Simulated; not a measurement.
Consider the formal exchange of groups at the Al–Se bond: `[AlH2][AlH][SeH]` + `BC` → `C[BH][AlH][AlH2]` + H₂Se.

Program: an electronic-structure code. Geometries: PBE0-D4/def2-TZVP. ΔE: electronic, gas phase. CCSD(T)/CBS is the MP2 limit (def2-TZVPP, def2-QZVPP) plus CCSD(T) − MP2 in def2-TZVPP, frozen cores. This one scheme is used for every species. Functionals use def2-TZVPP. B3LYP here is the variant with VWN-RPA as its local correlation; programs differ in this. For Se outer-core shells are correlated without core-valence functions, which leaves a few kJ/mol of doubt a bond. Scalar relativity is left out up to krypton. One conformer a species, not always the lowest.

Question: Is it downhill or uphill in electronic energy at CCSD(T)/CBS, and by how much? (Estimate.)

Answer: The calculation gave: Uphill: ΔE = +163.5 kJ/mol.

Question: What do these levels give: r2SCAN-D4, PBE0-D4, B3LYP, LC-ωPBE, SCS-MP2/def2-QZVPP, HF/CBS(def2)? (Estimate.)

Answer: The calculation gave: r2SCAN-D4 158.1, PBE0-D4 154.8, B3LYP 158.0, LC-ωPBE 157.0, SCS-MP2/def2-QZVPP 171.2, HF/CBS(def2) 173.7 kJ/mol.

Largest T1 diagnostic among the species: 0.013.

At CCSD(T), def2-SVP lies −10.1 kJ/mol from the extrapolated value and def2-TZVPP −4.1 kJ/mol. From BLYP to BHLYP (50 % exact exchange), in def2-TZVPP and without D4, ΔE moves by +14.3 kJ/mol.

Wall times of runs on species here (3 to 11 atoms): CCSD(T)/def2-SVP single point (4 runs), 0.51 to 4.4 s each; PBE0-D4/def2-TZVP vibrational analysis (4 runs), 4.5 s to 5.3 min each. They ran on 2 threads of various AMD EPYC, Arm Neoverse and Intel Xeon processors (where recorded). Some hosts were shared, so the times are rough. The program was a development build.
